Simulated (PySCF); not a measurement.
## One molecule, many functionals

Species: C₂H₄BP.
Atom-mapped SMILES: `[CH:1]#[C:2][BH:3][PH2:4]` (hydrogens: H5 on C1; H6 on B3; H7, H8 on P4)

Linear-response calculations in the def2-SVPD basis (PySCF; singlets by full response, triplets Tamm–Dancoff, core orbitals frozen in the response; HF means time-dependent Hartree–Fock). 'Strongest' is the level of largest summed f among the singlets computed (10 roots, of which the last may lack a degenerate partner); it can jump between rows when another state enters that window. S1 is the lowest singlet of each run and needn't be the same state throughout; f(S1) is that of one state. The structure is a single PBE0-D3(BJ)/def2-SVP conformer in the gas phase; no vibrational or solvent corrections.

| functional | kind | S1 (eV) | f(S1) | strongest (eV) | T1 (eV) | HOMO (eV) | gap (eV) | ionisation energy, ΔSCF (eV) |
| --- | --- | --- | --- | --- | --- | --- | --- | --- |
| LDA | LDA | 3.48 | 0.024 | 4.29 | 2.81 | -6.42 | 3.07 | 9.35 |
| PBE | GGA | 3.53 | 0.025 | 4.32 | 2.77 | -6.29 | 3.15 | 9.16 |
| B3LYP | global hybrid, 20% exact exchange | 3.75 | 0.026 | 7.24 | 3.04 | -7.13 | 4.67 | 9.33 |
| PBE0 | global hybrid, 25% exact exchange | 3.80 | 0.025 | 7.39 | 3.02 | -7.35 | 5.05 | 9.34 |
| BHandHLYP | global hybrid, 50% exact exchange | 3.99 | 0.020 | 7.64 | 3.33 | -8.26 | 6.99 | 9.34 |
| HF | Hartree–Fock | 4.15 | 0.008 | 8.06 | 3.59 | -9.71 | 10.93 | not settled |

What does CAM-B3LYP (range-separated hybrid) give?

S1 (eV) 3.91, f(S1) 0.022, strongest (eV) 7.55, T1 (eV) 3.23, HOMO (eV) -8.58, gap (eV) 7.39, ionisation energy, ΔSCF (eV) 9.47. S1 runs from 3.48 eV (LDA) to 4.15 eV (HF), a spread of 0.66 eV, while the orbital gap spreads over 7.9 eV. Along PBE (0%), B3LYP (20%), PBE0 (25%), BHandHLYP (50%), HF (100%) S1 rises with the share of exact exchange. −ε(HOMO) comes closest to its own ΔSCF ionisation energy with CAM-B3LYP (-0.89 eV) and misses most with LDA (-2.92 eV). 'Not settled' means that the ion's SCF failed to converge or may have ended in another state than the lowest.

Wall times with 8 atoms in the input: TDDFT HF/def2-SVPD, 6.3 s; TDDFT LDA/def2-SVPD, 35 s; TDDFT B3LYP/def2-SVPD, 50 s; TDDFT PBE/def2-SVPD, 53 s; TDDFT PBE0/def2-SVPD, 57 s; TDDFT BHandHLYP/def2-SVPD, 59 s; TDDFT CAM-B3LYP/def2-SVPD, 63 s. They ran on one thread of Arm Neoverse N1. Each time covers all that its run computed. The hosts were shared, so the times are rough.
